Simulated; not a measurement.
One geometry of cyclo-(Cl2SiNMe)2 (C2H6Cl4N2Si2), several levels of theory.

```yaml
crystal:
  periodic: [false, false, false]
  atoms:
    - {symbol: Si, position_ang: [1.184939, 0.329407, 0.216192]}
    - {symbol: Cl, position_ang: [1.897061, 2.256342, 0.458861]}
    - {symbol: Cl, position_ang: [2.823725, -0.915673, 0.405478]}
    - {symbol: N, position_ang: [-0.192822, -0.096592, 1.196718]}
    - {symbol: C, position_ang: [-0.428396, -0.171697, 2.624306]}
    - {symbol: Si, position_ang: [-1.190339, -0.315549, -0.216253]}
    - {symbol: Cl, position_ang: [-1.964886, -2.215340, -0.466940]}
    - {symbol: Cl, position_ang: [-2.792661, 0.980311, -0.396474]}
    - {symbol: N, position_ang: [0.201478, 0.057525, -1.197841]}
    - {symbol: C, position_ang: [0.435087, 0.162807, -2.623838]}
    - {symbol: H, position_ang: [0.463605, -0.571457, 3.149935]}
    - {symbol: H, position_ang: [-1.269723, -0.859778, 2.844836]}
    - {symbol: H, position_ang: [-0.672364, 0.818478, 3.068622]}
    - {symbol: H, position_ang: [1.465056, -0.162563, -2.878410]}
    - {symbol: H, position_ang: [0.300434, 1.200061, -3.002470]}
    - {symbol: H, position_ang: [-0.260174, -0.496293, -3.182723]}
basis:
  gaussian: {orbitals: 6-31G}
hamiltonian: {xc: {name: B3LYP}, dispersion: d4}
scf: {omitted_lower_state_checks: [starts]}
output: {orbitals: {seedname: orbitals}}
```

The file start.molden holds the orbitals of an earlier run on this structure, at another level or in another basis.

```sh
$ dft run in.yaml --threads 2 --pin off --events-out ev --progress --plain --max-ram 20480MiB --backend cpu
```

Output, abridged:

```
Functional definition: B3LYP
1550 factors; integrals over basis functions are off by at most 1.8e-4 eV
mean field evaluation 1: about -70985.0154 eV, gradient 7.6e1 eV
mean field evaluation 2: about -70969.2635 eV, gradient 1.1e2 eV
mean field evaluation 4: about -70997.8671 eV, gradient 4.0e0 eV
mean field evaluation 8: about -70998.1671 eV, gradient 2.9e-1 eV
mean field evaluation 16: about -70998.1674 eV, gradient 1.2e-4 eV
mean field -70998.16737997 eV, -2609.1345269277 hartree, gradient 1.0e-5 eV, S^2 0.000000; 0 other end points of the search recorded, 0 dependent functions left out
reference -70998.16769808 eV, -2609.1345386178 hartree; 64, 64 occupied and 62, 62 virtual orbitals, 1550 factors
Total energy: -70999.36504793 eV, -2609.1785404133 hartree
Checks for a lower state left out: starts
```

It took 4.9 s on 2 threads of AMD EPYC 7R13 on a shared host.

As the first input, with `gaussian: {orbitals: STO-3G}`, `hamiltonian: {xc: hf}` (abridged; 1 s):

```
Functional definition: HF
mean field -70086.94752369 eV, -2575.6478148564 hartree, gradient 5.5e-5 eV, S^2 0.000000
Total energy: -70086.94752369 eV, -2575.6478148564 hartree
Checks for a lower state left out: starts
```

First input, but with `gaussian: {orbitals: def2-SVP, initial_orbitals: start.molden}`, `hamiltonian: {xc: pbe, dispersion: d4}` (abridged; 4.5 s):

```
Functional definition: PBE
mean field -70946.31164368 eV, -2607.2288637680 hartree, gradient 1.3e-5 eV, S^2 0.000000
Total energy: -70947.05731641 eV, -2607.2562667353 hartree
Checks for a lower state left out: starts
```

The first input with `gaussian: {orbitals: def2-TZVP, initial_orbitals: start.molden}`, `correlation: {method: mp2}` and without the key `hamiltonian` (abridged; 2.3 s, on the card):

```
Functional definition: HF
mean field -70871.09706988 eV, -2604.4647791630 hartree, gradient 1.3e-6 eV, S^2 0.000000
34 core orbitals not correlated: weight in the atoms' cores, before any rotation towards them, 1.000 or more for the frozen orbitals, at most 0.000 for the correlated occupied ones
second order -46.19513666 eV of doubles, -0.00000000 eV of singles
Total energy: -70917.29220653 eV, -2606.1624191230 hartree
Checks for a lower state left out: starts
```

The first input with `gaussian: {orbitals: def2-TZVPP, initial_orbitals: start.molden}`, `correlation: {method: ccsd_t}` and without the key `hamiltonian` (abridged; 93 s, on the card):

```
Functional definition: HF
mean field -70871.16932192 eV, -2604.4674343767 hartree, gradient 1.4e-6 eV, S^2 0.000000
34 core orbitals not correlated: weight in the atoms' cores, before any rotation towards them, 1.000 or more for the frozen orbitals, at most 0.000 for the correlated occupied ones
second order -47.07962973 eV of doubles, -0.00000000 eV of singles
cycle   1  -48.20232623 eV  change    -1.1e0 eV  update   1.4e-1
cycle   2  -49.26886891 eV  change    -1.1e0 eV  update   3.9e-2
cycle   3  -49.48913328 eV  change   -2.2e-1 eV  update   1.9e-2
cycle   4  -49.46838939 eV  change    2.1e-2 eV  update   3.9e-3
cycle   5  -49.46736153 eV  change    1.0e-3 eV  update   1.7e-3
cycle   6  -49.46771512 eV  change   -3.5e-4 eV  update   4.6e-4
cycle   7  -49.46739331 eV  change    3.2e-4 eV  update   1.7e-4
cycle   8  -49.46737425 eV  change    1.9e-5 eV  update   4.8e-5
perturbative correction -2.24019992 eV, -0.0823258287 hartree
Total energy: -70922.87689609 eV, -2606.3676526788 hartree
Checks for a lower state left out: starts
```

The first input with `gaussian: {orbitals: def2-TZVP, initial_orbitals: start.molden}`, `hamiltonian: {xc: pbe, dispersion: d4}` (abridged; 2.2 s, on the card):

```
Functional definition: PBE
mean field -70975.43670096 eV, -2608.2991898814 hartree, gradient 9.8e-6 eV, S^2 0.000000
Total energy: -70976.18238803 eV, -2608.3265933758 hartree
Checks for a lower state left out: starts
```

The first input with `hamiltonian: {xc: hf}` (abridged; 2.5 s):

```
Functional definition: HF
mean field -70855.36541597 eV, -2603.8866515451 hartree, gradient 1.4e-5 eV, S^2 0.000000
Total energy: -70855.36541597 eV, -2603.8866515451 hartree
Checks for a lower state left out: starts
```

Geometry: PBE-D4/def2-SVP.

B3LYP takes the VWN-RPA correlation. Correlated methods freeze 34 core orbitals.
